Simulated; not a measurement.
The gradient vanishes at this geometry of BeHF.

```xyz
3

Be     0.0000     0.0000     0.0149
H      0.0000     0.0000     1.3524
F      0.0000     0.0000    -1.3674
```
Charge 0, spin multiplicity 1.

Question: Minimum or saddle, according to PBE/def2-TZVP, restricted as run?

Answer: Minimum. Vibrational wavenumbers (cm⁻¹): 570, 570, 1155, 2149.
